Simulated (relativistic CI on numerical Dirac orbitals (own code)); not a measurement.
# Charge states of berkelium

Computed by Dirac-Coulomb-Breit CI, KLI orbitals optimised for each configuration, a model potential for QED, valence Slater integrals scaled by 0.9 (own radial code, finite nucleus).

Each species is treated in one configuration, given outside its closed core. Radial values are for the open shell of highest l, unscaled and averaged over j; ζ includes the Breit term. Labels give the leading LS character, summed over repeated terms.

```
  Ion      Configuration  Its lowest level  LS weight (%)       Next level  E (cm⁻¹)  F² (cm⁻¹)  F⁴ (cm⁻¹)  ζ (cm⁻¹)
   Bk             5f⁹7s²           ⁶H°15/2             74          ⁶H°13/2    6423.3      78340      50610      3069
  Bk⁺              5f⁹7s              ⁷H°8             76             ⁵H°7    2279.4      78980      51050      3046
 Bk²⁺                5f⁹           ⁶H°15/2             75          ⁶H°13/2    6315.6      80000      51770      3020
 Bk³⁺                5f⁸               ⁷F6             77              ⁷F5    4676.7      84900      55300      3223
 Bk⁴⁺                5f⁷            ⁸S°7/2             80  J = 7/2 (mixed)     21855      89130      58390      3436
 Bk⁵⁺                5f⁶     J = 0 (mixed)             42              ⁷F1    4258.3      92920      61160      3657
 Bk⁶⁺                5f⁵            ⁶H°5/2             61           ⁶H°7/2    6032.9      96360      63700      3885
 Bk⁷⁺                5f⁴               ⁵I4             76              ⁵I5    8327.5      99530      66050      4119
Bk¹²⁺  4f¹⁴5d¹⁰5f³6s²6p²                 ?              ?                ?         ?          ?          ?         ?
Bk¹³⁺  4f¹⁴5d¹⁰5f²6s²6p²     J = 4 (mixed)             38    J = 2 (mixed)    9163.2     110900      74550      4708
Bk¹⁴⁺   4f¹⁴5d¹⁰5f²6s²6p            ⁴I°9/2             59           ⁴G°5/2     12647     112300      75590      4743
Bk¹⁵⁺     4f¹⁴5d¹⁰5f²6s²               ³H4             86              ³F2    9397.1     113700      76650      4781
Bk¹⁶⁺      4f¹⁴5d¹⁰5f6s²            ²F°5/2            100           ²F°7/2     17735                            5047
Bk¹⁷⁺        4f¹⁴5d¹⁰6s²               ¹S0            100                                                           
Bk¹⁸⁺         4f¹⁴5d¹⁰6s             ²S1/2            100                                                           
Bk¹⁹⁺           4f¹⁴5d¹⁰               ¹S0            100                                                           
Bk²⁰⁺            4f¹⁴5d⁹             ²D5/2            100            ²D3/2    109090                           43580
Bk²¹⁺            4f¹⁴5d⁸               ³F4             87    J = 2 (mixed)     16111     145100     100100     44630
Bk²²⁺            4f¹⁴5d⁷             ⁴F9/2             60  J = 3/2 (mixed)     22789     146300     101000     45700
Bk²³⁺            4f¹⁴5d⁶     J = 4 (mixed)             40    J = 2 (mixed)     14138     147500     102000     46770
Bk²⁴⁺            4f¹⁴5d⁵   J = 5/2 (mixed)             26  J = 5/2 (mixed)     92545     148800     102900     47850
Bk²⁵⁺            4f¹⁴5d⁴               ³P0             60              ⁵D1    103350     149900     103800     48940
Bk²⁶⁺            4f¹⁴5d³   J = 3/2 (mixed)             46            ⁴F5/2    107380     151100     104600     50040
Bk²⁷⁺            4f¹⁴5d²               ³F2             74              ³P0     41765     152300     105500     51140
```

**Question.** Fill in the row of Bk¹²⁺.

**Answer.** Its lowest level J = 9/2 (mixed); LS weight (%) 39; Next level J = 11/2 (mixed); E (cm⁻¹) 15580; F² (cm⁻¹) 108500; F⁴ (cm⁻¹) 72740; ζ (cm⁻¹) 4453.

With one configuration, terms of near-neutral atoms and ions can be 10 to 25 % off, and close levels can change places.

At low charge ζ of a weakly bound d or f electron comes out too small.

Run times: 24 timed runs behind this took 0.08 to 0.33 s of wall time each (median 0.11 s), on one thread (processor not recorded).
